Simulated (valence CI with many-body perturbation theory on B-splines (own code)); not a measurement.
# Bk⁴⁸⁺: calculated level list

Computed by configuration interaction combined with many-body perturbation theory (CI+MBPT): three valence electrons over a frozen Dirac-Fock core [Kr] 4d10, a basis of 8 s, 8 p, 9 d, 9 f, 6 g, 3 h, 2 i functions for each j, with the one-electron correlation potential Σ1, the two-electron term Σ2, the three-electron term Σ3, Breit, model QED; selected CI, second order for the rest, scaled by the run's own slope (own B-spline code, finite nucleus).

The last digits are not significant, and no measured levels were compared; by estimate large intervals hold to a few tenths of a per cent, small ones and those within an open d or f shell to about a per cent. Core correlation moves these levels by up to 7200 cm⁻¹, and in measured spectra 5 to 20 % of such shifts remained as error; rates that hang on mixing are uncertain with them. Only levels of the ground parity were solved; by the run's estimate the other parity begins above the list, which can be wrong where configurations are misplaced.

Levels 1 to 41 of 41, with energies above the lowest level, (4f5/2^3) J=9/2. "Leading %" is the weight of the configuration and term that name the level; weights of strongly mixed levels are sums over their largest components and can fall short. In the jj column 3d3/2^4 stands for four electrons in 3d with j = 3/2. Lifetimes count E1, E2, E3, M1 and M2 decay at the calculated energies, and are blank where another channel may lead or the interval is too uncertain; long ones can be off by a factor of two.

| No. | Configuration | Term | J | E (cm⁻¹) | Leading % | Lifetime | g | Leading jj |
| --- | --- | --- | --- | --- | --- | --- | --- | --- |
| 1 | 4f3 | 4I° | 9/2 | 0 | 60 |  | 0.809 | 4f5/2^3 (97 %) |
| 2 | 4f3 | 2D° | 3/2 | 63314 | 43 |  | 0.792 | 4f5/2^3 (97 %) |
| 3 | 4f3 | 4G° | 5/2 | 103710 | 43 | 17.9 ms | 0.796 | 4f5/2^3 (96 %) |
| 4 | 4f3 | 4I° | 11/2 | 144490 | 87 | 11.1 μs | 0.975 | 4f5/2^2 4f7/2 (99 %) |
| 5 | 4f3 | 2G° | 9/2 | 178180 | 35 | 17.4 μs | 0.993 | 4f5/2^2 4f7/2 (97 %) |
| 6 | 4f3 | 2K° | 13/2 | 199160 | 52 | 372 μs | 1.006 | 4f5/2^2 4f7/2 (92 %) |
| 7 | 4f3 | 4F° | 5/2 | 201710 | 64 | 20.9 μs | 0.989 | 4f5/2^2 4f7/2 (99 %) |
| 8 | 4f3 | 4S° | 3/2 | 204000 | 37 | 22.5 μs | 1.279 | 4f5/2^2 4f7/2 (98 %) |
| 9 | 4f3 | 2G° | 7/2 | 205110 | 54 | 69.3 μs | 0.990 | 4f5/2^2 4f7/2 (99 %) |
| 10 | 4f3 | 2L° | 15/2 | 229540 | 43 | 3.95 ms | 1.025 | 4f5/2^2 4f7/2 (94 %) |
| 11 | 4f3 | 4G° | 7/2 | 233100 | 60 | 17.3 μs | 1.060 | 4f5/2^2 4f7/2 (96 %) |
| 12 | 4f3 | 4D° | 1/2 | 252940 | 63 | 22.5 μs | 0.240 | 4f5/2^2 4f7/2 (99 %) |
| 13 | 4f3 | 4D° | 5/2 | 253570 | 39 | 17.2 μs | 1.094 | 4f5/2^2 4f7/2 (97 %) |
| 14 | 4f3 | 4D° | 3/2 | 254100 | 43 | 46.9 μs | 1.046 | 4f5/2^2 4f7/2 (96 %) |
| 15 | 4f3 | 2I° | 11/2 | 255640 | 42 | 214 μs | 1.039 | 4f5/2^2 4f7/2 (97 %) |
| 16 | 4f3 | 2H° | 9/2 | 275810 | 35 | 230 μs | 1.075 | 4f5/2^2 4f7/2 (86 %) |
| 17 | 4f3 | 4I° | 13/2 | 317090 | 62 | 6.81 μs | 1.040 | 4f5/2 4f7/2^2 (93 %) |
| 18 | 4f3 | 2H° | 9/2 | 348850 | 41 | 7.96 μs | 1.070 | 4f5/2 4f7/2^2 (97 %) |
| 19 | 4f3 | 4F° | 7/2 | 355190 | 45 | 10.8 μs | 1.118 | 4f5/2 4f7/2^2 (82 %) |
| 20 | 4f3 | 4I° | 15/2 | 356340 | 51 | 15.1 μs | 1.073 | 4f5/2 4f7/2^2 (86 %) |
| 21 | 4f3 | 2H° | 11/2 | 359140 | 69 | 14.0 μs | 1.087 | 4f5/2 4f7/2^2 (94 %) |
| 22 | 4f3 | 4S° | 3/2 | 369100 | 38 | 8.75 μs | 1.275 | 4f5/2 4f7/2^2 (97 %) |
| 23 | 4f3 | 4D° | 7/2 | 370550 | 47 | 24.9 μs | 1.209 | 4f5/2^2 4f7/2 (56 %) |
| 24 | 4f3 | 2D° | 5/2 | 387910 | 69 | 13.5 μs | 1.171 | 4f5/2 4f7/2^2 (98 %) |
| 25 | 4f3 | 4G° | 9/2 | 391580 | 41 | 9.83 μs | 1.086 | 4f5/2 4f7/2^2 (93 %) |
| 26 | 4f3 | 2P° | 1/2 | 404490 | 63 | 14.4 μs | 0.408 | 4f5/2 4f7/2^2 (99 %) |
| 27 | 4f3 | 4G° | 11/2 | 404510 | 38 | 16.6 μs | 1.091 | 4f5/2 4f7/2^2 (96 %) |
| 28 | 4f3 | 2I° | 13/2 | 411410 | 86 | 23.8 μs | 1.051 | 4f5/2 4f7/2^2 (99 %) |
| 29 | 4f3 | 2L° | 17/2 | 419110 | 100 | 26.1 μs | 1.052 | 4f5/2 4f7/2^2 (100 %) |
| 30 | 4f3 | 2D° | 3/2 | 422670 | 46 |  | 1.001 | 4f5/2 4f7/2^2 (97 %) |
| 31 | 4f3 | 2F° | 5/2 | 435010 | 49 | 5.86 μs | 0.981 | 4f5/2 4f7/2^2 (98 %) |
| 32 | 4f3 | 2F° | 7/2 | 461000 | 39 | 13.5 μs | 1.117 | 4f5/2 4f7/2^2 (73 %) |
| 33 | 4f3 | 2G° | 9/2 | 472880 | 77 |  | 1.084 | 4f5/2 4f7/2^2 (84 %) |
| 34 | 4f3 | 2F° | 7/2 | 493280 | 52 | 16.7 μs | 1.063 | 4f5/2 4f7/2^2 (90 %) |
| 35 | 4f3 | 2K° | 15/2 | 502970 | 52 |  | 1.088 | 4f7/2^3 (92 %) |
| 36 | 4f3 | 2G° | 9/2 | 531810 | 51 |  | 1.105 | 4f7/2^3 (89 %) |
| 37 | 4f3 | 2H° | 11/2 | 552900 | 52 |  | 1.115 | 4f7/2^3 (95 %) |
| 38 | 4f3 | 2D° | 5/2 | 552910 | 46 |  | 1.058 | 4f5/2 4f7/2^2 (61 %) |
| 39 | 4f3 | 2D° | 3/2 | 554750 | 45 |  | 1.097 | 4f7/2^3 (98 %) |
| 40 | 4f3 | 2F° | 5/2 | 646290 | 75 |  | 0.946 | 4f7/2^3 (60 %) |
| 41 | 4f3 | 2F° | 7/2 | 667680 | 65 | 4.17 μs | 1.108 | 4f7/2^3 (88 %) |

The ionisation energy to 4f2 3H_4 of the next ion comes out as 2525 eV (NIST: 2490 ± 120 eV (theoretical)). All 41 levels together are meant to be complete up to 694380 cm⁻¹.

Run time: the run behind this took 89 s (wall time) on one thread of Intel Xeon at 2.3 GHz. The host was shared, so the time is rough.
